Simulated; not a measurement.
Starting geometry of a relaxation: Cl3K3, start arrangement: pentagonal pyramid, atoms in the order K-Cl-K-Cl-K-Cl.

```xyz
6

K      2.5509     0.0000    -0.2649
Cl     0.7883     2.4261    -0.2649
K     -2.0637     1.4994    -0.2649
Cl    -2.0637    -1.4994    -0.2649
K      0.7883    -2.4261    -0.2649
Cl     0.0000     0.0000     1.3245
```
Charge 0, spin multiplicity 1.

Problem. What does the optimisation end at, by PBE-D3(BJ)/def2-TZVP, restricted?

Solution. After 19 energy evaluations the energy has fallen by 67.2 kcal/mol and the atoms rearrange to a network that is planar, 7 bonds (2 Cl with 2 neighbours, 1 Cl with 3 neighbours, 2 K with 2 neighbours, 1 K with 3 neighbours). Against the start: No longer counted as bonds: K1–K5 (3.00 → 5.81 Å). The end point (C2v): very flat minimum (lowest mode 14 cm⁻¹; its symmetry is not resolved).

Final geometry:
```xyz
6

K      2.6921     1.6362     0.6331
Cl     0.6870     3.1553    -0.6769
K     -1.0948     0.7952    -0.6994
Cl    -2.7887    -1.6285    -0.6770
K     -0.7242    -3.0656     0.6330
Cl     1.2287    -0.8925     0.7872
```

Bonds are judged by distance (1.2 times the sum of covalent radii, 1.32 for bridging hydrogen, 1.5 where pieces are held stiffly; atoms across a flat four-ring of two O, N, S or halogen bridges, and doubly bridged s-block atoms, are not joined).
